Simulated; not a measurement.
Geometry (Å), basis def2-TZVPPD:
```xyz
3

Be     0.00000     0.00000     0.00000
Cl     0.00000     0.00000    -1.80410
Cl     0.00000     0.00000     1.80410
```

Output of a run of the program:

```
WARN dft: RAYON_NUM_THREADS=1 ignored (pool sized by the plan → 1); use --threads N
Functional definition: HF
integrals: 0.04 GiB planned
307 factors; integrals over basis functions are off by at most 3.3e0 eV
336 factors; integrals over basis functions are off by at most 1.4e0 eV
mean field: 0.24 GiB planned
mean field evaluation 1: about -25397.3332 eV, gradient 1.3e1 eV
mean field evaluation 2: about -25398.4217 eV, gradient 5.8e0 eV
mean field evaluation 4: about -25398.6244 eV, gradient 7.0e-1 eV
mean field evaluation 8: about -25398.6389 eV, gradient 2.6e-2 eV
mean field evaluation 16: about -25398.6390 eV, gradient 2.8e-5 eV
mean field evaluation 32: about -25397.5403 eV, gradient 8.9e0 eV
mean field evaluation 64: about -25397.7526 eV, gradient 5.7e-1 eV
mean field -25399.02592180 eV, -933.3969865481 hartree, gradient 2.2e-6 eV, S^2 0.760913; 12 other end points of the search recorded, 0 dependent functions left out
11 core orbitals not correlated
reference -25399.02592180 eV, -933.3969865481 hartree; 8, 7 occupied and 105, 106 virtual orbitals, 336 factors
second order -10.09576534 eV of doubles, -0.00000000 eV of singles
Total energy: -25409.12168714 eV, -933.7679990811 hartree
```

Question: Write an input that produces this run.

Answer: Several could match; the one computed here: 
```yaml
crystal:
  periodic: [false, false, false]
  atoms:
    - {symbol: Be, position_ang: [0.00000000, 0.00000000, 0.00000000]}
    - {symbol: Cl, position_ang: [-0.00000000, -0.00000000, -1.80410498]}
    - {symbol: Cl, position_ang: [0.00000000, 0.00000000, 1.80410498]}
basis:
  gaussian:
    orbitals: def2-TZVPPD.json
    fitting: {mean_field: def2-universal-jkfit, correlation: def2-TZVPPD-RIFIT.json}
total_charge: 1
magnetization: {spin_polarized: true, initial_magnetization: 1}
correlation: {method: mp2, electrons: outside_noble_gas}
``` A basis named .json is the Basis Set Exchange file of that set.

Keys are those of the program.
